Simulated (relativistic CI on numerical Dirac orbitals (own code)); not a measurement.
Radial Dirac CI calculation of Al IV.

Command:

```sh
python run_levels.py task.json out
```

Input:

```
atom Al  Z=13  charge=3  electrons=10
nucleus A=27  rms_radius_fm=3.0610
hamiltonian dirac-coulomb  breit=off  qed=on  c_scale=1
orbitals kli  potential=per-configuration
slater_scale 1
correlation none
mixing on
grid step=0.0125 r_max=25.7
scf mixing=0.4 start=green max_iterations=150 tolerance=2e-08 node_fill=0.5
configurations
  [He] 2s2 2p6
  [He] 2s2 2p5 3s
end
```

Output:

```
SCF 1: [He] 2s2 2p6
 iter      energy (Ha)   residual   last orbital (Ha)
    1      -236.092390   1.48e+00     -8.13332
    2      -239.539026   6.88e-01     -5.98321
    3      -240.412924   6.28e-02     -4.31903
    4      -240.449025   5.03e-02     -4.49501
    5      -240.446369   5.21e-04     -4.38024
    6      -240.446262   1.94e-04     -4.37960
    7      -240.446270   5.17e-05     -4.37932
    8      -240.446277   1.51e-06     -4.37943
    9      -240.446277   9.47e-08     -4.37943
   10      -240.446277   3.28e-09     -4.37943
SCF 2: [He] 2s2 2p5 3s
 iter      energy (Ha)   residual   last orbital (Ha)
    1      -234.785357   1.36e+00     -2.17326
    2      -237.057344   6.45e-01     -1.83409
    3      -237.647560   4.62e-02     -1.56982
    4      -237.666287   3.12e-02     -1.56197
    5      -237.662961   1.25e-03     -1.53774
    6      -237.662802   1.74e-04     -1.53792
    7      -237.662785   3.24e-05     -1.53771
    8      -237.662789   6.80e-06     -1.53772
    9      -237.662788   1.53e-06     -1.53772
   10      -237.662788   2.98e-08     -1.53772
   11      -237.662788   2.22e-08     -1.53772
   12      -237.662788   1.67e-11     -1.53772
orbital energies (Ha): 1s -57.0168  2s -5.8271  2p1/2 -4.3954  2p3/2 -4.3794
configuration averages (Ha): Dirac-Coulomb, Breit, QED
  2p6                           -240.446277    0.000000    0.027338
  2p5 3s                        -237.662788    0.000000    0.027572
levels: no., configuration, term, J, E (cm-1), weight
   1 2p6                    1S   0                0.0  1.00
   2 2p5 3s                 3P*  2           608048.5  1.00
   3 2p5 3s                 3P*  1           609985.0  0.92
   4 2p5 3s                 3P*  0           611686.4  1.00
   5 2p5 3s                 1P*  1           616482.4  0.92
lowest total energy -240.418940 Ha
end: converged
```

Against the reference input this run has: node fill of the KLI weights 0.5, Breit term off. The reference run ends at -240.379826 Ha with Breit and QED terms.

With so few configurations and no correlation, terms lie too far apart (by 10 to 50 % or more near neutrality), their order can be wrong, and levels of other configurations are missing.
